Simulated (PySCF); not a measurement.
## Mt⁶⁹⁺: ionisation energy

Mt⁶⁹⁺ [Kr] 4d4 (5D) → Mt⁷⁰⁺ [Kr] 4d3 (4F), as a difference of total energies. Computed with PySCF 2.14 in an uncontracted even-tempered set (17 s from 12 bohr⁻², ratio 2.5; 14 p from 16 bohr⁻², ratio 2.5; 8 d from 16 bohr⁻², ratio 2.5; 4 f from 68 bohr⁻², ratio 2.7; 3 g from 100 bohr⁻², ratio 2.7), with the spin-free X2C one-electron Hamiltonian (Gaussian nucleus). Correlated levels: outer shells: [Ar] 3d10 frozen; virtual orbitals above 40 to 60 times the deepest correlated orbital energy dropped. The calculations carry no spin-orbit coupling.

```csv
method,ionisation energy (eV)
UHF,5088.6
LDA,5089.6
PBE,5089.4
PBE0,5089.8
r2SCAN,5089.4
r2SCANh,5089.5
M06-L,5090.4
MP2 (outer shells),5088.6
SCS-MP2 (outer shells),5088.3
```

Spin-orbit coupling is strong in these open shells (close to jj coupling). The scalar numbers leave it out and a first-order estimate fails, so it can dominate the gap to the real levels.

Breit and QED terms and the two-electron picture change are absent.

For comparison: 5160 ± 50 eV (theoretical estimate listed by NIST; NIST Atomic Spectra Database, ionization energies).
